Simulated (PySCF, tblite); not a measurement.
Isomers of C4H7F2O2Si (doublet state). All values are computed: GFN2-xTB (tblite) harmonic vibrations without scaling, gas phase. This tight-binding method is rough: wavenumbers can miss measured ones by several per cent, in bad cases by 10 to 20. Modes of hydrogen on silicon can be 10 to 20 % off. One conformer each. Open shells enter through the occupations alone, without spin polarisation, and single modes of such species can be off by tens of per cent.

Electronic energies: B3LYP/pcH-1 single points on the GFN2-xTB geometries (PySCF, gas phase).

```
                          SMILES  electronic energy, lowest = 0 (kcal/mol)
         O=C[C@@]([SiH2])(CF)OCF                                      65.8
[CH2][C@@H]1O[SiH2]O[C@@H]1C(F)F                                      14.1
        O=[C][C@]([SiH3])(CF)OCF                                      65.9
     C[C@@H]1O[SiH]O[C@@H]1C(F)F                                       0.0
      O=C[C@@]([SiH3])(CF)O[CH]F                                      73.0
       C[C]1O[SiH2]O[C@@H]1C(F)F                                       0.9
  C[C@@H]1O[SiH2]O[C@@H]1[C](F)F                                      10.5
       C[C@@H]1O[SiH2]O[C]1C(F)F                                       1.3
```

Problem. How do GFN2-xTB zero-point energies change the relative energies?

Solution. 
```tsv
SMILES	ZPE (kcal/mol)	of it from modes above 1550 cm⁻¹	electronic (kcal/mol)	with ZPE, lowest = 0 (kcal/mol)	lowest mode (cm⁻¹)	rings
C[C@@H]1O[SiH]O[C@@H]1C(F)F	69.7	28.8	0.0	2.5	73	1
C[C]1O[SiH2]O[C@@H]1C(F)F	66.4	27.8	0.9	0.0	48	1
C[C@@H]1O[SiH2]O[C]1C(F)F	66.4	28.1	1.3	0.5	7i	1
C[C@@H]1O[SiH2]O[C@@H]1[C](F)F	67.2	28.2	10.5	10.4	62	1
[CH2][C@@H]1O[SiH2]O[C@@H]1C(F)F	65.7	28.2	14.1	12.6	64	1
O=C[C@@]([SiH2])(CF)OCF	65.0	30.1	65.8	63.6	51	0
O=[C][C@]([SiH3])(CF)OCF	62.9	29.5	65.9	61.5	39	0
O=C[C@@]([SiH3])(CF)O[CH]F	62.5	29.3	73.0	68.2	59	0
```

The zero-point energies span 7.2 kcal/mol, from `O=C[C@@]([SiH3])(CF)O[CH]F` to `C[C@@H]1O[SiH]O[C@@H]1C(F)F`. Slightly imaginary modes are left out of the zero-point energy: `C[C@@H]1O[SiH2]O[C]1C(F)F` 7.2i cm⁻¹. With it `C[C]1O[SiH2]O[C@@H]1C(F)F` becomes the lowest.

Problem. And how do the electronic energies of GFN2-xTB itself compare?

Solution. `C[C@@H]1O[SiH]O[C@@H]1C(F)F` 4.2; `C[C]1O[SiH2]O[C@@H]1C(F)F` 1.5; `C[C@@H]1O[SiH2]O[C]1C(F)F` 0.0; `C[C@@H]1O[SiH2]O[C@@H]1[C](F)F` 9.9; `[CH2][C@@H]1O[SiH2]O[C@@H]1C(F)F` 16.6; `O=C[C@@]([SiH2])(CF)OCF` 81.5; `O=[C][C@]([SiH3])(CF)OCF` 90.7; `O=C[C@@]([SiH3])(CF)O[CH]F` 92.5 kcal/mol, lowest = 0. Against the energies above, taken from the same isomer `C[C@@H]1O[SiH]O[C@@H]1C(F)F`, the largest difference is 20.6 kcal/mol.

Problem. What do entropy and thermal enthalpy add at 298.15 K and 1 bar (rigid rotor, harmonic oscillator, one conformer each)?

Solution. 
```tsv
SMILES	point group	symmetry number	S (cal/(mol K))	H − H(0) (kcal/mol)	ZPE + H − H(0) − TS (kcal/mol)
C[C@@H]1O[SiH]O[C@@H]1C(F)F	C1	1	96.0	6.40	47.5
C[C]1O[SiH2]O[C@@H]1C(F)F	C1	1	100.6	6.93	43.3
C[C@@H]1O[SiH2]O[C@@H]1[C](F)F	C1	1	98.1	6.71	44.6
[CH2][C@@H]1O[SiH2]O[C@@H]1C(F)F	C1	1	98.2	6.77	43.2
O=C[C@@]([SiH2])(CF)OCF	C1	1	105.8	7.62	41.1
O=[C][C@]([SiH3])(CF)OCF	C1	1	108.6	7.88	38.4
O=C[C@@]([SiH3])(CF)O[CH]F	C1	1	107.2	7.79	38.3
```

S holds R ln(2S + 1) for the spin.

Not tabulated: `C[C@@H]1O[SiH2]O[C]1C(F)F` (lowest mode only 7i cm⁻¹).

Wall time of the runs with 16 atoms in the input: PySCF (8 runs), 74 s to 4.1 min each. They ran on one thread of various AMD EPYC, Arm Neoverse and Intel Xeon processors. The times give a sense of scale. The hosts were shared with other jobs, which can slow a run.
